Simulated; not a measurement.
Isolated molecules relaxed with PBE0-D4/def2-TZVP; ΔE leaves out vibrations. CBS: MP2 limit from def2 TZ/QZ plus the TZ coupled-cluster correction, frozen cores. DFT in def2-TZVPP. B3LYP here is the variant with VWN-RPA as its local correlation; programs differ in this. Elements past krypton have def2 core potentials. For Cd outer-core shells are correlated without core-valence functions, which leaves a few kJ/mol of doubt a bond. One conformer a species, not always the lowest.

Reaction (substitution at a C–C bond): `C[CH2][Cd][NH2]` + `C[N](C)[Cd][SH]` → `C[S][Cd][N](C)C` + `[CH3][Cd][NH2]`

```json
{"level": "PBE-D4", "ΔE (kcal/mol)": "1.1", "difference from CCSD(T)/CBS": "-0.9"}
{"level": "PBE0-D4", "ΔE (kcal/mol)": "1.6", "difference from CCSD(T)/CBS": "-0.4"}
{"level": "B3LYP-D4", "ΔE (kcal/mol)": "1.4", "difference from CCSD(T)/CBS": "-0.6"}
{"level": "ωB97X-V", "ΔE (kcal/mol)": "1.8", "difference from CCSD(T)/CBS": "-0.2"}
{"level": "ωB97M-V", "ΔE (kcal/mol)": "1.8", "difference from CCSD(T)/CBS": "-0.2"}
{"level": "B2PLYP", "ΔE (kcal/mol)": "1.7", "difference from CCSD(T)/CBS": "-0.3"}
{"level": "PBE", "ΔE (kcal/mol)": "1.2", "difference from CCSD(T)/CBS": "-0.8"}
{"level": "r2SCAN", "ΔE (kcal/mol)": "1.4", "difference from CCSD(T)/CBS": "-0.6"}
{"level": "PBE0", "ΔE (kcal/mol)": "1.7", "difference from CCSD(T)/CBS": "-0.3"}
{"level": "B3LYP", "ΔE (kcal/mol)": "1.6", "difference from CCSD(T)/CBS": "-0.4"}
{"level": "HF/def2-TZVPP", "ΔE (kcal/mol)": "2.5", "difference from CCSD(T)/CBS": "0.5"}
{"level": "SCS-MP2/def2-TZVPP", "ΔE (kcal/mol)": "2.2", "difference from CCSD(T)/CBS": "0.2"}
{"level": "CCSD(T)/def2-TZVPP", "ΔE (kcal/mol)": "2.5", "difference from CCSD(T)/CBS": "0.5"}
{"level": "MP2/def2-QZVPP", "ΔE (kcal/mol)": "1.8", "difference from CCSD(T)/CBS": "-0.2"}
{"level": "SCS-MP2/def2-QZVPP", "ΔE (kcal/mol)": "1.9", "difference from CCSD(T)/CBS": "-0.1"}
{"level": "HF/CBS(def2)", "ΔE (kcal/mol)": "2.5", "difference from CCSD(T)/CBS": "0.5"}
{"level": "CCSD(T)/CBS", "ΔE (kcal/mol)": "2.0", "difference from CCSD(T)/CBS": "0"}
```

Largest T1 diagnostic among the species: 0.014.

CCSD(T)/CBS has its own doubt, a few kJ/mol and more with outer-core shells, so smaller differences from it don't rank the levels.

Wall times of runs on species here (8 to 15 atoms): PBE-D4/def2-TZVPP single point (4 runs), 1.1 to 4.4 s each on 2 to 4 threads, plus one NVIDIA H100 GPU for 2 of the runs; B97M-V/def2-TZVPP single point (3 runs), 2.8 to 9.5 s each on 2 to 4 threads, plus one NVIDIA H100 GPU for one of the runs; wB97M-V/def2-TZVPP single point (4 runs), 3.6 to 14 s each on 2 to 4 threads, plus one NVIDIA H100 GPU for 2 of the runs; PBE0-D4/def2-TZVP vibrational analysis (3 runs), 32 s to 2.3 min each on 2 to 4 threads, plus one NVIDIA H100 GPU for one of the runs. They ran on AMD EPYC 7R13 or Intel Xeon Platinum 8259CL (where recorded). Some hosts and some GPUs were shared, so the times are rough. The program was a development build.
